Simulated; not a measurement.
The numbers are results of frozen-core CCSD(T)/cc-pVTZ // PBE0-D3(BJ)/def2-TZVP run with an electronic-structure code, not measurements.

Input:
```yaml
crystal:
  periodic: [false, false, false]
  atoms:
    - { symbol: O, position_ang: [-1.617923, -0.676563, 1.441009] }
    - { symbol: Si, position_ang: [-1.692747, 0.332613, 0.131539] }
    - { symbol: Si, position_ang: [0.498206, 1.036497, -0.271023] }
    - { symbol: Si, position_ang: [1.922105, -0.814575, -0.385696] }
    - { symbol: H, position_ang: [-2.440639, -1.042238, 1.769221] }
    - { symbol: H, position_ang: [-2.223248, -0.380009, -1.068327] }
    - { symbol: H, position_ang: [-2.609835, 1.481038, 0.392162] }
    - { symbol: H, position_ang: [0.521394, 1.775848, -1.565889] }
    - { symbol: H, position_ang: [0.954265, 1.963903, 0.801831] }
    - { symbol: H, position_ang: [3.303294, -0.401732, -0.757071] }
    - { symbol: H, position_ang: [1.96624, -1.510168, 0.927525] }
    - { symbol: H, position_ang: [1.418887, -1.764613, -1.415281] }
basis:
  gaussian: { orbitals: cc-pVTZ }
correlation:
  method: ccsd_t
```

Output:

```
Functional definition: HF
1395 factors; integrals over basis functions are off by at most 1.1e-3 eV
mean field evaluation 1: about -25749.8471 eV, gradient 3.6e1 eV
mean field evaluation 2: about -25750.1098 eV, gradient 3.7e1 eV
mean field evaluation 4: about -25753.4787 eV, gradient 3.8e0 eV
mean field evaluation 8: about -25753.5546 eV, gradient 1.5e-1 eV
mean field evaluation 16: about -25752.2171 eV, gradient 2.3e1 eV
mean field -25753.55473681 eV, -946.4256801915 hartree, gradient 7.1e-6 eV, S^2 0.000000; 0 other end points of the search recorded, 0 dependent functions left out
16 core orbitals not correlated
reference -25753.55473681 eV, -946.4256801915 hartree; 13, 13 occupied and 215, 215 virtual orbitals, 1395 factors
second order -16.91384268 eV of doubles, -0.00000000 eV of singles
cycle   1  -18.02143654 eV  change    -1.1e0 eV  update   1.0e-1
cycle   2  -18.59498024 eV  change   -5.7e-1 eV  update   3.2e-2
cycle   3  -18.67606605 eV  change   -8.1e-2 eV  update   1.4e-2
cycle   4  -18.66645273 eV  change    9.6e-3 eV  update   3.8e-3
cycle   5  -18.66561720 eV  change    8.4e-4 eV  update   1.4e-3
cycle   6  -18.66528905 eV  change    3.3e-4 eV  update   3.9e-4
cycle   7  -18.66505279 eV  change    2.4e-4 eV  update   1.2e-4
cycle   8  -18.66507238 eV  change   -2.0e-5 eV  update   4.2e-5
cycle   9  -18.66508831 eV  change   -1.6e-5 eV  update   1.6e-5
perturbative correction -0.64286788 eV, -0.0236249590 hartree
Total energy: -25772.86269301 eV, -947.1352344944 hartree
```

Cost: very roughly 5 core-minutes.
